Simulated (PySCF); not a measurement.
Compound: C3H10AsB.
Bonds: B1–As2, As2–C3, C3–C4, C4–C5. Hydrogens: H6, H7 on B1; H8 on As2; H9, H10 on C3; H11, H12 on C4; H13, H14, H15 on C5.

A PySCF run (density fitting, gas phase, GFN2-xTB geometry) gave HOMO -5.83 eV, LUMO -2.54 eV, dipole 1.29 D and E = -2380.737 Eh.

Question: Which of these levels was it?
A. PBE0/STO-3G
B. BLYP/pcSseg-1
C. PBE0/def2-SVPD
D. PW91/ANO-RCC-VDZP
E. PBE0/pcSseg-1

Answer: B. It is BLYP/pcSseg-1. All candidates on this geometry:

```tsv
level and settings	kind	basis functions	SCF cycles	E (Eh)	HOMO (eV)	LUMO (eV)	dipole (D)
BLYP/pcSseg-1	GGA	159	12	-2380.7374	-5.83	-2.54	1.29
PW91/ANO-RCC-VDZP, fitting basis def2-universal-jkfit, level shift 0.1 Eh	GGA	133	10	-2365.4939	-6.00	-2.70	1.49
PBE0/def2-SVPD	global hybrid	198	11	-2380.2001	-6.98	-1.83	1.34
PBE0/pcSseg-1	global hybrid	159	11	-2380.3161	-7.03	-1.82	1.34
PBE0/STO-3G, grid level 4, damping 0.1 at the start, DIIS from the seventh cycle	global hybrid	48	14	-2353.6782	-4.69	1.40	1.14
```

The nearest other candidate, by the summed differences of HOMO and LUMO, is PW91/ANO-RCC-VDZP: its HOMO differs by -0.17 eV and its LUMO by -0.16 eV. Cycle counts include a coarse-grid stage where the run had one. ANO-RCC sets were contracted for a scalar-relativistic Hamiltonian, but ran non-relativistically here.

The values belong to the conformer `[BH2:1][AsH:2][CH2:3][CH2:4][CH3:5]`: B1–As2–C3–C4 52°, As2–C3–C4–C5 179°.

Wall times with 15 atoms in the input: PBE0/STO-3G NMR shielding, 12 s; PBE0/pcSseg-1 NMR shielding, 20 s; BLYP/pcSseg-1 NMR shielding, 36 s; TDDFT PBE0/def2-SVPD, 37 s; PW91/ANO-RCC-VDZP indirect spin-spin coupling, 47 s. They ran on one thread of Arm Neoverse V1 or Intel Xeon Platinum 8488C. The times give a sense of scale, and aren't a controlled comparison. The hosts were shared, so the times are rough.
